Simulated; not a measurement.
Consider the ligand exchange at the Si–N bond: `CB[SiH](C)N` + H₂S → `CB[SiH](C)S` + NH₃.

Calculated with an electronic-structure code (gas phase, PBE0-D4/def2-TZVP geometries, no zero-point term in ΔE). CBS: MP2 limit from def2 TZ/QZ plus the TZ coupled-cluster correction, frozen cores. This one scheme is used for every species. Functionals use def2-TZVPP. Each species was taken in one conformer, which may not be the lowest. Close contacts that the SMILES don't draw, and that count in the energies: S···B 2.12 Å in `CB[SiH](C)S`.

`CB[SiH](C)N`:

Cartesian coordinates in Å:
```
C 1.998 -0.617 -1.104
B 0.583 0.004 -1.266
Si -0.553 0.603 0.289
C -0.510 -0.553 1.764
N -2.194 0.762 -0.235
H 2.242 -1.022 -0.121
H 2.252 -1.346 -1.880
H 2.684 0.231 -1.277
H 0.201 0.218 -2.389
H 0.067 1.895 0.761
H -1.131 -0.172 2.579
H 0.510 -0.650 2.146
H -0.876 -1.547 1.496
H -2.370 1.106 -1.165
H -2.904 1.088 0.402
```

H₂S:

Z-matrix (Å, degrees):
```
S
H 1 1.341
H 1 1.341 2 92.3
```

`CB[SiH](C)S`:

```xyz
14

C     1.683   -0.531   -1.032
B     0.167   -0.189   -1.336
Si   -1.248   -0.104    0.015
C    -1.031   -0.149    1.871
S    -0.357    1.800   -0.803
H     1.849   -1.597   -1.220
H     1.989   -0.342    0.002
H     2.368    0.016   -1.687
H    -0.268   -0.265   -2.454
H    -2.690   -0.041   -0.344
H     0.025   -0.075    2.141
H    -1.582    0.652    2.367
H    -1.407   -1.102    2.255
H     0.500    1.927    0.225
```

NH₃:

```xyz
4

N     0.053    0.230    0.154
H    -0.940    0.094    0.013
H     0.478    0.284   -0.764
H     0.408   -0.608    0.597
```

| level | ΔE (kcal/mol) | difference from CCSD(T)/CBS |
| --- | --- | --- |
| PBE0-D4 | -8.6 | -4.0 |
| ωB97M-V | -4.7 | -0.1 |
| PBE-QIDH | -6.7 | -2.1 |
| PBE | -10.0 | -5.4 |
| revPBE | -8.6 | -4.0 |
| r2SCAN | -7.3 | -2.7 |
| r2SCANh | -6.8 | -2.2 |
| CCSD/def2-TZVPP | -1.5 | 3.1 |
| CCSD(T)/def2-TZVPP | -4.3 | 0.3 |
| HF/CBS(def2) | 10.8 | 15.4 |
| CCSD(T)/CBS | -4.6 | 0 |

Largest T1 diagnostic among the species: 0.011.

Leaving LDA and LC-ωPBE aside and taking each functional with its dispersion term where it has one, the values, not all of them listed here, spread over 11.3 kcal/mol, from PBE-D4 to BHLYP-D4. LDA lies −3.0 kcal/mol from PBE without D4. In def2-TZVPP, CCSD(T) changes the Hartree–Fock value by −14.6 kcal/mol (the triples alone add −2.8 kcal/mol) and MP2 changes it by −17.6 kcal/mol.

CCSD(T)/CBS has its own doubt, a few kJ/mol and more with outer-core shells, so smaller differences from it don't rank the levels.

Wall-clock times of runs on species here (3 to 15 atoms): PBE0-D4/def2-TZVPP single point (4 runs), 0.25 to 4.9 s each; LC-wPBE/def2-TZVPP single point (3 runs), 0.75 to 4.6 s each; BHLYP-D4/def2-TZVPP single point (4 runs), 0.97 to 75 s each; wB97M-V/def2-TZVPP single point (4 runs), 0.7 to 18 s each; PBE0-D4/def2-TZVP relaxation (4 runs), 0.6 to 55 s each; CCSD(T)/def2-TZVPP single point (4 runs), 0.3 s to 18 min each. They ran on 2 to 4 threads of AMD EPYC 7R13 or Arm Neoverse V2 (where recorded). Some hosts were shared, so the times are rough. The program was a development build.
